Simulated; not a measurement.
Two isomers of CH7FOSi2: A = `C[SiH2]O[SiH2]F`, B = `O[SiH](F)C[SiH3]`.

Gas-phase electronic energies from the program, PBE0-D4/def2-TZVP geometries. CCSD(T)/CBS adds triple-zeta CCSD(T) − MP2 to the extrapolated MP2 energy (def2 sets, frozen cores). DFT in def2-TZVPP. B3LYP here is the variant with VWN-RPA as its local correlation; programs differ in this. Each species was taken in one conformer, which may not be the lowest.

(1) Which is lower in electronic energy at CCSD(T)/CBS, and by how much? (An estimate is asked.)

(2) Give E(B) − E(A) in kcal/mol with B3LYP, ωB97M-V, PBE-D4, B2PLYP, HF/def2-TZVPP, MP2/def2-TZVPP, r2SCAN-D4. (Best estimate.)

Largest T1 diagnostic: 0.011.

Results:

(1) The calculation gave: A, by 23.6 kcal/mol.

(2) The program gave: B3LYP 25.0, ωB97M-V 22.9, PBE-D4 20.2, B2PLYP 24.9, HF/def2-TZVPP 29.1, MP2/def2-TZVPP 23.8, r2SCAN-D4 22.9. None reverses the order clearly.

In def2-TZVPP, CCSD(T) changes the Hartree–Fock value by −5.7 kcal/mol (the triples alone add −0.8 kcal/mol) and MP2 changes it by −5.3 kcal/mol. From PBE to PBE0 (25 % exact exchange), in def2-TZVPP and without D4, E(B) − E(A) moves by +1.1 kcal/mol.

Wall times of runs on species here (12 atoms): PBE-D4/def2-TZVPP single point (2 runs), 4.1 to 4.6 s each; CCSD(T)/def2-TZVPP single point (2 runs), 4.8 to 6.1 min each. They ran on 4 threads of Arm Neoverse N1 or Arm Neoverse V1. The hosts were shared, and the program was a development build.
